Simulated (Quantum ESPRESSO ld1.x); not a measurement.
Q: The mean radii <r> (bohr) of the occupied orbitals of an atom or ion are listed with their occupations. All-electron calculation, non-relativistic Kohn-Sham, LDA (Slater exchange, VWN5 correlation), spin-unpolarised, spherical densities, point nucleus. Program: ld1.x of Quantum ESPRESSO 7.5.

orbital  occ.      <r>
1s          2  0.01740
2s          2  0.07297
2p          6  0.06156
3s          2   0.1826
3p          6   0.1734
3d         10   0.1506
4s          2   0.3945
4p          6   0.3952
4d         10   0.3946
4f         14   0.3898
5s          2   0.8396
5p          6   0.8851
5d         10    1.022
6s          2    1.975
6p          6    2.289

Name the element and its charge.

A: Z = 87, francium, charge +1: Fr+ in [Rn]. The 1s radius gives Z: for a bare nucleus <r> = 1.5/Z, 0.01724 bohr for Z = 87, and screening makes it slightly larger (0.01740 here). The occupations add up to 86, and the charge is Z minus that.

The run behind this needed 1 s (wall time) on one thread (processor not recorded).
